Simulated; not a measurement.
Results of a calculation; reference values are marked as such.
Task: The mean radii <r> (bohr) of the occupied orbitals of an atom or ion are listed with their occupations. Code: a radial shooting solver on a logarithmic mesh with Libxc functionals. Model: Dirac Kohn-Sham, SOGGA, spin-unpolarised, spherical densities, finite nucleus; Fermi nuclear charge, rms radius of each element as measured or else 0.836 A^(1/3) + 0.57 fm.

orbital  occ.      <r>
1s1/2       2  0.01070
2s1/2       2  0.04395
2p1/2       2  0.03455
2p3/2       4  0.04706
3s1/2       2   0.1157
3p1/2       2   0.1074
3p3/2       4   0.1297
3d3/2       4   0.1108
3d5/2       6   0.1171
4s1/2       2   0.2488
4p1/2       2   0.2446
4p3/2       4   0.2860
4d3/2       4   0.2781
4d5/2       6   0.2894
4f5/2       6   0.2696
4f7/2       8   0.2749
5s1/2       2   0.4973
5p1/2       2   0.5078
5p3/2       4   0.5920
5d3/2       4   0.6345
5d5/2       6   0.6614
6s1/2       2    1.056
6p1/2       2    1.147
6p3/2       4    1.401
5f5/2       6   0.8220
5f7/2       8   0.8442
7s1/2       2    2.712
6d3/2       4    1.991

Name the element and its charge. Open shells, if any, fill j = l - 1/2 first.

Result: Z = 107, bohrium, charge +1: Bh+ in [Rn] 5f14 6d4 7s2. The 1s radius gives Z: for a bare nucleus <r> = (2 gamma + 1)/(2Z) with gamma = sqrt(1 - (Z/c)^2), 0.01051 bohr for Z = 107, and screening makes it slightly larger (0.01070 here). The occupations add up to 106, and the charge is Z minus that.

The run behind this took 0.24 s (wall time) on one thread (processor not recorded).
